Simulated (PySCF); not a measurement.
Choosing a molecule for a target property.

Each SMILES stands for a single optimised conformer of the isolated species, non-relativistic unless stated; the electronic structure was computed with PySCF and density fitting.

The conformers computed, where there is a choice (atom-mapped SMILES and torsion angles):
- `[SiH3:1]/[CH:2]=[C:3](/[SiH3:4])[CH:5]1[CH2:6][CH2:7]1`: C2–C3–C5–C6 -132°
- `[CH2:1]1[SiH2:2][CH:3]([CH:4]2[CH2:5][CH2:6]2)[SiH2:7]1`: Si2–C3–C4–C5 32°
- `[F:1][C:2]([F:3])([F:4])[CH2:5][NH:6][CH:7]1[CH2:8][CH2:9]1`: F1–C2–C5–N6 76°, C2–C5–N6–C7 -65°, C5–N6–C7–C8 164°
- `[CH:1]#[C:2][C@@H:3]([SiH3:4])[C@H:5]([CH3:6])[SiH3:7]`: C2–C3–C5–C6 -172°
- `[CH3:1][CH2:2][CH2:3][SiH2:4][C:5]#[C:6][SiH3:7]`: C1–C2–C3–Si4 179°, C2–C3–Si4–C5 -60°
- `[CH3:1][O:2][SiH2:3][SiH2:4][F:5]`: C1–O2–Si3–Si4 180°, O2–Si3–Si4–F5 180°

**Question.** Wanted: lowest triplet excitation (Tamm–Dancoff) between 4 eV and 5.4 eV (TDA PBE0/def2-SVPD) and electronic spatial extent ⟨r²⟩ about the centre of nuclear charge below 1800 bohr² (PBE0/def2-SVPD), at GFN2-xTB geometries. Which candidate meets both?
A. `C#C[C@@H]([SiH3])[C@H](C)[SiH3]`
B. `[SiH3]/C=C(/[SiH3])C1CC1`
C. `C(#C[SiH2]CCC)[SiH3]`
D. `C1[SiH2]C(C2CC2)[SiH2]1`
E. `FC(F)(F)CNC1CC1`

**Answer.** A. Computed values:
| species | lowest triplet excitation (Tamm–Dancoff) | electronic spatial extent ⟨r²⟩ about the centre of nuclear charge |
| --- | --- | --- |
| [SiH3]/C=C(/[SiH3])C1CC1 | 3.75 eV | 1467 bohr² |
| C(#C[SiH2]CCC)[SiH3] | 4.62 eV | 2115 bohr² |
| C#C[C@@H]([SiH3])[C@H](C)[SiH3] | 5.28 eV | 1390 bohr² |
| C1[SiH2]C(C2CC2)[SiH2]1 | 5.54 eV | 1207 bohr² |
| FC(F)(F)CNC1CC1 | 5.95 eV | 1247 bohr² |

**Question.** Wanted: dipole moment below 0.5 D (PBE0/def2-SVPD) and static isotropic polarisability below 114 au (PBE0/def2-SVPD), at GFN2-xTB geometries. Which candidate meets both?
A. `FC(F)(F)CNC1CC1`
B. `[SiH3][C@H]([C@@H](C#C)[SiH3])C`
C. `CO[SiH2][SiH2]F`
D. `[SiH3]/C=C(/[SiH3])C1CC1`
E. `C1(C2CC2)[SiH2]C[SiH2]1`

**Answer.** E. Computed values:
```csv
species,dipole moment,static isotropic polarisability
C1(C2CC2)[SiH2]C[SiH2]1,0.26 D,106.5 au
[SiH3][C@H]([C@@H](C#C)[SiH3])C,0.68 D,112.5 au
[SiH3]/C=C(/[SiH3])C1CC1,0.91 D,115.1 au
FC(F)(F)CNC1CC1,1.49 D,68.4 au
CO[SiH2][SiH2]F,2.57 D,70.5 au
```

**Question.** Wanted: lowest singlet excitation below 5.7 eV (TDDFT PBE0/def2-SVPD) and smallest rotational constant below 0.9 GHz (GFN2-xTB), at GFN2-xTB geometries. Which candidate meets both?
A. `CO[SiH2][SiH2]F`
B. `FC(F)(F)CNC1CC1`
C. `[SiH3]/C=C(/[SiH3])C1CC1`
D. `CCC[SiH2]C#C[SiH3]`

**Answer.** D. Computed values:
| species | lowest singlet excitation | smallest rotational constant |
| --- | --- | --- |
| CCC[SiH2]C#C[SiH3] | 5.65 eV | 0.538 GHz |
| [SiH3]/C=C(/[SiH3])C1CC1 | 5.78 eV | 0.826 GHz |
| CO[SiH2][SiH2]F | 6.02 eV | 1.188 GHz |
| FC(F)(F)CNC1CC1 | 6.12 eV | 0.953 GHz |

Run times: 6 timed runs behind this (TDDFT PBE0/def2-SVPD; inputs of 12 to 19 atoms) needed 15 to 98 s of wall time each (median 78 s), on one thread of various Arm Neoverse processors. The hosts were shared with other jobs, which can slow a run.
